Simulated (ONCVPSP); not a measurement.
**calcium (Ca): ONCV pseudisation with PBEsol, non-relativistic reference atom.**

```json
{
 "Element": "Ca (Z = 20)",
 "Generator": "ONCVPSP 4.0.1",
 "Type": "optimised norm-conserving Vanderbilt (ONCV)",
 "Functional": "PBEsol",
 "Relativity": "non-relativistic",
 "Frozen core": "[Ne]",
 "Valence charge": "10",
 "Reference configuration": "3s2 3p6 4s1.75 (charge +0.25)",
 "Partial waves": "3s+4s: rc 1.85 bohr, ncon 4, nbas 7, qcut 7.8 1/bohr, 2 projectors; 3p: rc 1.85 bohr, ncon 4, nbas 8, qcut 8.6 1/bohr, 2 projectors, debl 2.4 Ha; d scattering state at 0.29 Ha: rc 1.75 bohr, ncon 4, nbas 7, qcut 4.7 1/bohr, 2 projectors, debl 1.4 Ha",
 "Local potential": "polynomial inside 1.70 bohr (lpopt 5, dvloc0 4 Ha)",
 "Core correction": "none"
}
```

In the d channel the program set the typed energies aside and used -0.130, 1.270 Ha.

All-electron outer shells of the reference configuration (PBEsol, non-relativistic, ld1.x):

```json
{"shell": "3s", "level (eV)": "-48.13", "outermost node (bohr)": "0.45", "outermost maximum (bohr)": "1.00"}
{"shell": "3p", "level (eV)": "-29.58", "outermost node (bohr)": "0.42", "outermost maximum (bohr)": "1.06"}
{"shell": "4s", "level (eV)": "-4.98", "outermost node (bohr)": "1.43", "outermost maximum (bohr)": "3.33"}
```

(1) Estimate the cutoffs (Ha) at which the residual kinetic energy of the hardest occupied pseudo-wave falls to 1 and 0.1 mHa per electron.

(2) Does the potential have ghost states?

(3) Tests: 3s2 3p6 4s2; 3s2 3p6 4s1; 3s2 3p6 4s0; 3s2 3p6 4s0 4p2. Which has the largest error in its energy relative to the reference configuration, and how large is it?

## Answers

(1) 17 Ha and 21 Ha. The cutoffs count occupied waves only; projector 1 of the d channel, the hardest unoccupied one, needs 54 Ha at the loose tolerance.

(2) No bound ghost flagged; GHOST(+) flagged for s at 77.9 eV.

(3) 3s2 3p6 4s0, with -0.4 meV (all-electron minus pseudo) on +16.83 eV.

Cost: the ONCVPSP run behind this took 3.3 s of wall time on one thread (processor not recorded).
